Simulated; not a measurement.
One start relaxed at several levels (unnamed code in def2-TZVP with def2 ECPs; PBE unrestricted, r2SCAN unrestricted, B3LYP (VWN5) unrestricted, PBE0 unrestricted): [SbCl4]+, multiplicity 1.

```xyz
5

Sb    -0.0048    -0.0252     0.0449
Cl     1.8345    -0.6687    -1.2448
Cl     0.6238     0.5221     2.1647
Cl    -0.9655     1.8830    -0.9996
Cl    -1.4879    -1.7112     0.0348
```
Charge +1, spin multiplicity 1.

Bonds are judged by distance (1.2 times the sum of covalent radii, 1.32 for bridging hydrogen, 1.5 where pieces are held stiffly; atoms across a flat four-ring of two O, N, S or halogen bridges, and doubly bridged s-block atoms, are not joined).

```csv
level,first stationary point,lowering from it (kcal/mol),final structure,point group,Cl–Sb bonds (Å),lowest mode (cm⁻¹),"rough cost (core-s, shared machine)"
PBE,minimum,0.0,"same bonds, tetrahedral",Td,2.266,99,100
r2SCAN,minimum,0.0,"same bonds, tetrahedral",Td,2.244,104,300
B3LYP (VWN5),minimum,0.0,"same bonds, tetrahedral",Td,2.263,104,300
PBE0,minimum,0.0,"same bonds, tetrahedral",Td,2.236,106,300
```

No other multiplicity that converged ends lower. At the end point <S²> = 0.00. Spin–orbit coupling is left out, which matters for heavy atoms.
